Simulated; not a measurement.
Lr IV, 100 electrons, occupied as [Rn] 5f12 7s2 (not the ground configuration). All-electron calculation, Dirac Kohn-Sham, PBE, spin-unpolarised, spherical densities, finite nucleus; open shells fill j = l - 1/2 first; Fermi nuclear charge, rms radius 5.95 fm (estimated from 0.836 A^(1/3) + 0.57 fm). Program: a radial shooting solver on a logarithmic mesh with Libxc functionals.

Normalised radial functions P(r) = r R(r) (large component), r in bohr:

r,6s1/2,6p3/2,7s1/2
0.0009017,0.0978,0.0017,0.0402
0.001434,0.1236,0.0038,0.0508
0.002281,0.1481,0.0086,0.0609
0.003628,0.1618,0.0190,0.0665
0.005769,0.1469,0.0399,0.0604
0.009176,0.0790,0.0781,0.0325
0.01459,-0.0545,0.1351,-0.0225
0.02321,-0.2034,0.1868,-0.0837
0.03691,-0.2022,0.1546,-0.0831
0.05871,0.0914,-0.0467,0.0379
0.09337,0.3260,-0.2567,0.1338
0.1485,-0.1326,-0.0157,-0.0560
0.2362,-0.3881,0.3590,-0.1563
0.3756,0.5068,-0.1803,0.2124
0.5974,0.1420,-0.4312,0.0205
0.9501,-1.0825,0.5953,-0.3939
1.511,-0.7459,0.9364,0.2063
2.384,-0.1342,0.3779,0.7430
3.792,-0.0047,0.0421,0.3965
6.03,0.0000,0.0008,0.0472

6s1/2: eigenvalue -108.84 eV, 5 radial nodes at r = 0.0124, 0.0525, 0.136, 0.296, 0.625 bohr, <r> = 1.15 bohr, 90 % of the charge inside 1.63 bohr. 6p3/2: eigenvalue -60.982 eV, 4 radial nodes at r = 0.0541, 0.151, 0.339, 0.745 bohr, <r> = 1.49 bohr, 90 % of the charge inside 2.13 bohr. 7s1/2: eigenvalue -29.608 eV, 6 radial nodes at r = 0.0123, 0.0524, 0.135, 0.294, 0.607, 1.35 bohr, <r> = 2.65 bohr, 90 % of the charge inside 3.74 bohr.

The run behind this took 0.26 s on one thread (processor not recorded).
